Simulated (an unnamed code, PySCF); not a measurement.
Species: fluoronium with 2 HF, H4F3, net charge 1, singlet state. It need not be the lowest isomer of its formula. SMILES: F.F.[FH2+]
Geometry from a B3LYP-D3(BJ)/def2-TZVP (unnamed code) optimisation:
```xyz
7

F      0.5322     0.6156    -0.0701
H      0.0962     0.1787    -0.9095
H      0.2627     0.2365     0.8623
F     -0.0975    -0.2629     2.0085
H      0.2364     0.0585     2.8277
F     -0.4681    -0.3914    -1.9340
H     -0.2944    -0.1256    -2.8201
```
Charge +1, spin multiplicity 1.

Quantity: vertical ionisation energy (to the doublet state of charge +2; each state is the SCF solution reached for its spin; for the doublet the Hartree-Fock reference is unstable and T1 is 0.017), in eV. Valence correlation only, unless marked. UHF or UKS for open shells. No spin-orbit coupling. No relativistic terms.  The program attaches cautions to a run behind CCSD/aug-cc-pVDZ: other roots. The program attaches cautions to a run behind CCSD(T)/aug-cc-pVDZ: other roots.

| level | program | vertical ionisation energy (eV) |
|---|---|---|
| PBE/def2-TZVPD | unnamed code | 20.89 |
| r2SCAN/def2-TZVPD | unnamed code | 21.25 |
| B3LYP/def2-TZVPD | unnamed code | 21.82 |
| BHLYP/def2-TZVPD | unnamed code | 22.75 |
| M06-2X/def2-TZVPD | PySCF | 22.84 |
| wB97M-V/def2-TZVPD | unnamed code | 22.45 |
| B2PLYP/def2-TZVPD | unnamed code | 22.50 |
| CCSD/aug-cc-pVDZ | unnamed code | 23.29 |
| CCSD(T)/aug-cc-pVDZ | unnamed code | 23.17 |

For comparison, minus the highest occupied orbital energy (PySCF): 17.02 eV at BP86/def2-TZVPD, 16.87 eV at BLYP/def2-TZVPD, 24.92 eV at HF/def2-TZVPD.
